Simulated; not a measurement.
Results of a calculation; reference values are marked as such.
The neon ion Ne8+, configuration 2p2 (not the ground configuration). Level of theory: scalar-relativistic Kohn-Sham, r2SCAN, spin-polarised, spherical densities, finite nucleus; open shells are filled with parallel spins first; meta-GGA in the generalised Kohn-Sham scheme; Fermi nuclear charge, rms radius 3.0055 fm (a radial shooting solver on a logarithmic mesh with Libxc functionals).

Normalised radial functions P(r) = r R(r), r in bohr:

r         1s up   2p up    3p up
0.01477  0.8038  0.0125   0.0068
0.01639  0.8774  0.0152   0.0083
0.01833  0.9622  0.0189   0.0102
0.02034  1.0462  0.0230   0.0124
0.02275  1.1420  0.0284   0.0154
0.02525  1.2356  0.0345   0.0187
0.02824  1.3410  0.0424   0.0230
0.03133  1.4423  0.0514   0.0278
0.03505  1.5541  0.0631   0.0342
0.03889  1.6591  0.0762   0.0412
0.04349  1.7717  0.0931   0.0504
0.04826  1.8741  0.1119   0.0605
0.05398  1.9793  0.1360   0.0734
0.0599   2.0697  0.1626   0.0877
0.067    2.1560  0.1963   0.1057
0.07434  2.2227  0.2329   0.1253
0.08315  2.2763  0.2789   0.1497
0.09226  2.3058  0.3281   0.1757
0.1032   2.3122  0.3888   0.2075
0.1145   2.2919  0.4527   0.2407
0.1281   2.2395  0.5296   0.2802
0.1421   2.1616  0.6087   0.3200
0.159    2.0457  0.7011   0.3655
0.1764   1.9092  0.7922   0.4088
0.1973   1.7357  0.8944   0.4550
0.2189   1.5554  0.9906   0.4954
0.2448   1.3475  1.0919   0.5330
0.2717   1.1487  1.1796   0.5588
0.3039   0.9373  1.2615   0.5723
0.3372   0.7509  1.3203   0.5669
0.3771   0.5684  1.3596   0.5368
0.4185   0.4214  1.3694   0.4826
0.4681   0.2908  1.3471   0.3924
0.5194   0.1959  1.2940   0.2781
0.5809   0.1205  1.2026   0.1238
0.6446   0.0721  1.0895  -0.0437
0.721    0.0384  0.9440  -0.2406
0.8      0.0198  0.7954  -0.4269
0.8948   0.0089  0.6319  -0.6160
0.9929   0.0038  0.4869  -0.7659
1.111    0.0014  0.3476  -0.8844
1.232    0.0005  0.2399  -0.9443
1.378    0.0001  0.1501  -0.9466
1.529    0.0000  0.0905  -0.8916
1.711    0.0000  0.0482  -0.7811
1.898    0.0000  0.0246  -0.6470
2.123    0.0000  0.0107  -0.4903
2.356    0.0000  0.0045  -0.3519
2.635    0.0000  0.0015  -0.2257
2.924    0.0000  0.0005  -0.1368
3.27     0.0000  0.0001  -0.0719
3.629    0.0000  0.0000  -0.0355
4.059    0.0000  0.0000  -0.0146
4.504    0.0000  0.0000  -0.0056

1s up (empty): eigenvalue -1271.4 eV, 0 radial nodes, <r> = 0.152 bohr, 90 % of the charge inside 0.270 bohr. 2p up: eigenvalue -281.43 eV, 0 radial nodes, <r> = 0.518 bohr, 90 % of the charge inside 0.831 bohr. 3p up (empty): eigenvalue -109.74 eV, 1 radial node at r = 0.628 bohr, <r> = 1.39 bohr, 90 % of the charge inside 2.04 bohr.

The calculation behind this took 0.03 s of wall time on one thread of Arm Neoverse V2. The host was shared with other jobs.
